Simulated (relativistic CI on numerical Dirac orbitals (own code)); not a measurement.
## Level scheme of Md51+

Computed by Dirac-Coulomb-Breit CI, KLI orbitals optimised for each configuration, model QED (radiative potential, 1s self-energy scaled to tabulated hydrogen-like ionisation energies), unscaled Slater integrals (own radial code, finite nucleus).

CI space (outside the closed core [Ar] 3d10): 4s²4p⁶4d¹⁰4f⁴, 4s²4p⁶4d⁹4f⁵, 4s²4p⁶4d¹⁰4f³5s, 4s²4p⁵4d¹⁰4f⁵, 4s²4p⁶4d¹⁰4f³5p, 4s²4p⁶4d¹⁰4f²5s², 4s4p⁶4d¹⁰4f⁵, 4s²4p⁶4d⁹4f⁴5s, 4s²4p⁶4d¹⁰4f²5s5p, 4s²4p⁶4d¹⁰4f³5d, 4s²4p⁶4d⁹4f³5s², 4s²4p⁶4d¹⁰4f²5p², 4s²4p⁶4d¹⁰4f²5s5d, 4s²4p⁶4d¹⁰4f³5f, 4s²4p⁶4d¹⁰4f²5p5d, 4p⁶4d¹⁰4f⁶, 4s²4p⁶4d¹⁰4f³5g, 4s²4p⁶4d¹⁰4f³6s, 4s²4p⁵4d¹⁰4f³5s², 4s²4p⁶4d¹⁰4f³6d. Levels of other configurations are missing.

The lowest level is 4s²4p⁶4d¹⁰4f⁴ ⁵I4, with 40 % of that term; Hund's rules for 4s²4p⁶4d¹⁰4f⁴ give ⁵I with J = 4, in agreement.

| No. | Configuration | Term | J | E (cm⁻¹) | % | Next component (%) | Lifetime (s) |
| --- | --- | --- | --- | --- | --- | --- | --- |
| 1 | 4s²4p⁶4d¹⁰4f⁴ | ⁵I | 4 | 0 | 40 | 39 ³H |  |
| 2 | 4s²4p⁶4d¹⁰4f⁴ | ³F | 2 | 54637 | 38 | 17 ³D | 1.75e+01 |
| 3 | 4s²4p⁶4d¹⁰4f⁴ | ⁵I | 5 | 162282 | 69 | 25 ³H | 6.43e-06 |
| 4 | 4s²4p⁶4d¹⁰4f⁴ | ³P | 0 | 169880 | 59 | 29 ⁵D | 9.10e-02 |
| 5 | 4s²4p⁶4d¹⁰4f⁴ | ⁵I | 4 | 194301 | 35 | 20 ³G | 7.83e-06 |
| 6 | 4s²4p⁶4d¹⁰4f⁴ | ⁵F | 1 | 206801 | 59 | 34 ³D | 1.41e-05 |
| 7 | 4s²4p⁶4d¹⁰4f⁴ | ³K | 6 | 208699 | 42 | 30 ⁵I | 4.66e-04 |
| 8 | 4s²4p⁶4d¹⁰4f⁴ | ³L | 7 | 217371 | 37 | 35 ³K | 1.04e-01 |
| 9 | 4s²4p⁶4d¹⁰4f⁴ | ³G | 3 | 221497 | 45 | 23 ⁵F | 1.90e-05 |
| 10 | 4s²4p⁶4d¹⁰4f⁴ | ³M | 8 | 223076 | 33 | 26 ¹L | 6.61e-01 |
| 11 | 4s²4p⁶4d¹⁰4f⁴ | ⁵G | 2 | 225473 | 40 | 16 ³D | 1.49e-05 |
| 12 | 4s²4p⁶4d¹⁰4f⁴ | ⁵G | 3 | 232762 | 38 | 31 ³F | 6.20e-06 |
| 13 | 4s²4p⁶4d¹⁰4f⁴ | ³P | 2 | 243868 | 30 | 21 ⁵S | 3.83e-05 |
| 14 | 4s²4p⁶4d¹⁰4f⁴ | ³G | 5 | 264307 | 24 | 24 ³I | 6.02e-05 |
| 15 | 4s²4p⁶4d¹⁰4f⁴ | ³F | 4 | 297065 | 27 | 23 ¹G | 8.47e-05 |
| 16 | 4s²4p⁶4d¹⁰4f⁴ | ⁵D | 1 | 322041 | 61 | 39 ³P | 9.88e-06 |
| 17 | 4s²4p⁶4d¹⁰4f⁴ | ⁵G | 4 | 340877 | 23 | 18 ³H | 3.68e-05 |
| 18 | 4s²4p⁶4d¹⁰4f⁴ | ³H | 6 | 346385 | 29 | 23 ¹I | 2.94e-05 |
| 19 | 4s²4p⁶4d¹⁰4f⁴ | ⁵I | 6 | 356389 | 49 | 31 ³K | 3.75e-06 |
| 20 | 4s²4p⁶4d¹⁰4f⁴ | ³G | 5 | 368165 | 26 | 21 ³H | 5.16e-05 |
| 21 | 4s²4p⁶4d¹⁰4f⁴ | ⁵D | 2 | 372215 | 38 | 15 ³F | 3.64e-05 |
| 22 | 4s²4p⁶4d¹⁰4f⁴ | ⁵D | 3 | 372692 | 25 | 25 ³F | 6.63e-05 |
| 23 | 4s²4p⁶4d¹⁰4f⁴ | ⁵I | 7 | 380185 | 49 | 34 ³L | 6.42e-06 |
| 24 | 4s²4p⁶4d¹⁰4f⁴ | ³M | 8 | 392346 | 39 | 30 ³K | 7.27e-06 |
| 25 | 4s²4p⁶4d¹⁰4f⁴ | ³H | 4 | 400817 | 27 | 20 ⁵F | 3.22e-06 |
| 26 | 4s²4p⁶4d¹⁰4f⁴ | ³G | 5 | 404767 | 18 | 17 ⁵I | 4.43e-06 |
| 27 | 4s²4p⁶4d¹⁰4f⁴ | ⁵F | 2 | 409432 | 57 | 33 ¹D | 4.07e-06 |
| 28 | 4s²4p⁶4d¹⁰4f⁴ | ³G | 3 | 412804 | 44 | 27 ⁵F | 4.47e-06 |
| 29 | 4s²4p⁶4d¹⁰4f⁴ | ³P | 1 | 422595 | 62 | 25 ⁵F | 6.09e-06 |
| 30 | 4s²4p⁶4d¹⁰4f⁴ | ³M | 9 | 427133 | 72 | 28 ³L | 9.49e-06 |
| 31 | 4s²4p⁶4d¹⁰4f⁴ | ⁵S | 2 | 427168 | 39 | 23 ¹D | 5.11e-06 |
| 32 | 4s²4p⁶4d¹⁰4f⁴ | ³L | 8 | 431086 | 61 | 34 ¹L | 1.88e-05 |
| 33 | 4s²4p⁶4d¹⁰4f⁴ | ³F | 4 | 436873 | 44 | 17 ⁵F | 7.25e-06 |
| 34 | 4s²4p⁶4d¹⁰4f⁴ | ³P | 0 | 442651 | 90 | 9 ⁵D | 1.75e-05 |
| 35 | 4s²4p⁶4d¹⁰4f⁴ | ³H | 5 | 444324 | 40 | 24 ³I | 9.08e-06 |
| 36 | 4s²4p⁶4d¹⁰4f⁴ | ³I | 6 | 446190 | 51 | 30 ³H | 1.12e-05 |
| 37 | 4s²4p⁶4d¹⁰4f⁴ | ³F | 2 | 448150 | 39 | 29 ⁵G | 4.16e-06 |
| 38 | 4s²4p⁶4d¹⁰4f⁴ | ³I | 7 | 457112 | 39 | 32 ¹K | 1.37e-05 |
| 39 | 4s²4p⁶4d¹⁰4f⁴ | ³D | 3 | 458780 | 38 | 37 ³F | 1.02e-05 |
| 40 | 4s²4p⁶4d¹⁰4f⁴ | ⁵G | 4 | 459845 | 26 | 20 ¹G | 4.44e-06 |
| 41 | 4s²4p⁶4d¹⁰4f⁴ | ¹I | 6 | 465183 | 34 | 32 ³H | 1.24e-05 |
| 42 | 4s²4p⁶4d¹⁰4f⁴ | ¹N | 10 | 475157 | 53 | 47 ³M | 1.10e-03 |
| 43 | 4s²4p⁶4d¹⁰4f⁴ | ³H | 4 | 488040 | 39 | 27 ³F | 7.46e-06 |
| 44 | 4s²4p⁶4d¹⁰4f⁴ | ³K | 6 | 494347 | 40 | 33 ⁵G | 9.10e-06 |
| 45 | 4s²4p⁶4d¹⁰4f⁴ | ³I | 5 | 496602 | 28 | 27 ³H | 1.21e-05 |
| 46 | 4s²4p⁶4d¹⁰4f⁴ | ³H | 5 | 506381 | 34 | 15 ³G | 1.04e-05 |
| 47 | 4s²4p⁶4d¹⁰4f⁴ | ³G | 4 | 511384 | 53 | 21 ³H | 1.06e-05 |
| 48 | 4s²4p⁶4d¹⁰4f⁴ | ⁵D | 2 | 511577 | 44 | 22 ³F | 5.29e-06 |
| 49 | 4s²4p⁶4d¹⁰4f⁴ | ³G | 3 | 513417 | 46 | 28 ³F | 1.52e-05 |
| 50 | 4s²4p⁶4d¹⁰4f⁴ | ⁵D | 3 | 517485 | 35 | 32 ³F | 8.26e-06 |
| 51 | 4s²4p⁶4d¹⁰4f⁴ | ¹L | 8 | 522145 | 52 | 44 ³K | 3.48e-05 |
| 52 | 4s²4p⁶4d¹⁰4f⁴ | ⁵D | 0 | 530898 | 56 | 26 ¹S | 2.94e-06 |
| 53 | 4s²4p⁶4d¹⁰4f⁴ | ³K | 7 | 533216 | 59 | 38 ³I | 1.37e-05 |
| 54 | 4s²4p⁶4d¹⁰4f⁴ | ³H | 5 | 557972 | 44 | 23 ³G | 1.07e-05 |
| 55 | 4s²4p⁶4d¹⁰4f⁴ | ³F | 3 | 560503 | 32 | 28 ³G | 6.34e-06 |
| 56 | 4s²4p⁶4d¹⁰4f⁴ | ¹I | 6 | 561374 | 44 | 31 ³I | 3.53e-05 |
| 57 | 4s²4p⁶4d¹⁰4f⁴ | ³K | 7 | 563529 | 48 | 36 ⁵I | 2.62e-06 |
| 58 | 4s²4p⁶4d¹⁰4f⁴ | ³G | 4 | 568636 | 32 | 25 ³F | 1.13e-05 |
| 59 | 4s²4p⁶4d¹⁰4f⁴ | ³P | 2 | 576492 | 37 | 26 ³D | 1.94e-05 |
| 60 | 4s²4p⁶4d¹⁰4f⁴ | ⁵I | 8 | 578741 | 45 | 24 ¹L | 3.68e-06 |
| 61 | 4s²4p⁶4d¹⁰4f⁴ | ³P | 1 | 585964 | 50 | 34 ³D | 5.32e-06 |
| 62 | 4s²4p⁶4d¹⁰4f⁴ | ³G | 4 | 603985 | 38 | 23 ³H | 3.95e-06 |
| 63 | 4s²4p⁶4d¹⁰4f⁴ | ³F | 2 | 614696 | 40 | 28 ³P | 3.49e-06 |
| 64 | 4s²4p⁶4d¹⁰4f⁴ | ³L | 9 | 619039 | 72 | 28 ³M | 6.19e-06 |
| 65 | 4s²4p⁶4d¹⁰4f⁴ | ³H | 6 | 620374 | 54 | 21 ³I | 5.24e-06 |
| 66 | 4s²4p⁶4d¹⁰4f⁴ | ³I | 5 | 625167 | 25 | 21 ⁵F | 2.73e-06 |
| 67 | 4s²4p⁶4d¹⁰4f⁴ | ³D | 1 | 625928 | 56 | 27 ³P | 2.98e-06 |
| 68 | 4s²4p⁶4d¹⁰4f⁴ | ³F | 3 | 628776 | 41 | 36 ³D | 3.49e-06 |
| 69 | 4s²4p⁶4d¹⁰4f⁴ | ³H | 4 | 631694 | 34 | 18 ³G | 3.49e-06 |
| 70 | 4s²4p⁶4d¹⁰4f⁴ | ³F | 2 | 649079 | 43 | 35 ³P | 3.94e-06 |

Energies count from the lowest computed level; lifetimes are radiative, by E1, M1, E2, M2 decay to levels of this space only.

The mean weight of the leading LS term, summed over parents, in these 70 levels is 43 %, and that of the leading jj configuration (from the same eigenvectors) 90 %, so jj coupling describes them better and the LS labels are nominal.

At this charge energies of transitions that change n are usually good to better than 1 %, and those within a shell (Δn = 0) to a few per cent.

LS names give the leading component of a level, which can be under half, so a name can repeat, a term be missing and a line seem to break the LS rules.

The run behind this took 11 s (wall time) on one thread (processor not recorded).
